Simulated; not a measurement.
`C[S][K]` + CH₃OH → `C[O][K]` + CH₃SH at 500 K and 1 bar (ligand exchange at a K–S bond).

Isolated molecules relaxed with PBE0-D4/def2-TZVP; ΔE leaves out vibrations. CBS: MP2 limit from def2 TZ/QZ plus the TZ coupled-cluster correction, frozen cores. This one scheme is used for every species. For K outer-core shells are correlated without core-valence functions, which leaves a few kJ/mol of doubt a bond. Scalar relativity is left out up to krypton.

```csv
species,CCSD(T)/CBS energy (Eh),H − E (kJ/mol),S (J/(mol·K))
`C[S][K]`,-1037.10009,129.4,365.9
CH₃OH,-115.61712,157.0,265.4
`C[O][K]`,-714.47647,130.9,313.3
CH₃SH,-438.22835,145.1,283.7
```

H − E and S are ideal-gas, rigid-rotor, harmonic terms from PBE0-D4/def2-TZVP. 1 Eh = 2625.50 kJ/mol, R = 8.31446 J/(mol·K).

Q: By hand: ΔE, ΔH, ΔS and ΔG.

A: ΔE = (-714.47647) + (-438.22835) − (-1037.10009) − (-115.61712) = 0.01239 Eh = 32.5 kJ/mol. Δ(H − E) = 130.9 + 145.1 − 129.4 − 157.0 = -10.4, so ΔH = 22.1 kJ/mol. ΔS = 313.3 + 283.7 − 365.9 − 265.4 = -34.3 J/(mol·K). ΔG = 22.1 − 500 × (-34.3)/1000 = 39.2 kJ/mol.

Q: By hand: the equilibrium constant, and the temperature at which ΔG would vanish if ΔH and ΔS stayed fixed.

A: log₁₀ K = −ΔG/(RT ln 10) = -4.1. ΔH and −TΔS have one sign here, so there is no such temperature.

TΔS isn't small against ΔH here. A doubt of 5 kJ/mol in ΔE shifts log₁₀ K by 0.5 here. Modes under 60 cm⁻¹, often nearly free rotors, make the harmonic entropy too high. These are equilibria of isolated gas molecules and say nothing of rates. Largest T1 diagnostic: 0.012 (customary marks: 0.02 for closed shells, 0.045 for open ones).

Wall times of runs on species here (6 atoms): PBE0-D4/def2-TZVP relaxation (4 runs), 2.7 to 29 s each; PBE0-D4/def2-TZVP vibrational analysis (4 runs), 7.5 to 90 s each. They ran on 2 to 4 threads of Intel Xeon 6975P-C (where recorded). Some hosts were shared, and the program was a development build.
